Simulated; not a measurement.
Program: an electronic-structure code.

input.yaml

```yaml
crystal:
  periodic: [false, false, false]
  atoms:
    - { symbol: B, position_ang: [0.003181, 0.353363, -0.123604] }
    - { symbol: F, position_ang: [0.011477, 0.496995, 1.200701] }
    - { symbol: Cl, position_ang: [1.527523, 0.335437, -0.983563] }
    - { symbol: Cl, position_ang: [-1.532513, 0.237282, -0.954948] }
    - { symbol: Br, position_ang: [0.083961, -2.932543, 1.133144] }
    - { symbol: H, position_ang: [0.05107, -1.773734, 1.980569] }
basis:
  gaussian: { orbitals: def2-SVP }
hamiltonian:
  xc: pbe
  dispersion: d4
neb:
  order_check: false
  images: 7
  f_tol: 0.2
  max_iterations: 8
  final_atoms:
    - { symbol: B, position_ang: [0.003181, 0.353363, -0.123604] }
    - { symbol: F, position_ang: [0.011477, 0.496995, 1.200701] }
    - { symbol: Cl, position_ang: [1.527523, 0.335437, -0.983563] }
    - { symbol: Cl, position_ang: [-1.532513, 0.237282, -0.954948] }
    - { symbol: Br, position_ang: [0.083961, -2.932543, 1.133144] }
    - { symbol: H, position_ang: [0.05107, -1.773734, 1.980569] }
  initial_path: idpp
```

Run as:

```bash
$ dft run input.yaml --threads 2 --pin off --max-ram 3072MiB --backend cpu --events-out ev --progress --plain --runs-dir out
```

Problem. What does the program answer?

Solution. The input was rejected before any iteration.

```
Error: invalid value for `neb.final_atoms`: is identical to crystal.atoms — the two endpoints must differ for a path to exist
```

The PBE-D4/def2-SVP path search behind this (6 atoms in its input) lasted 0.02 s of wall time on 2 threads of Arm Neoverse V2. The host was shared, so the time is rough. The program was a development build.
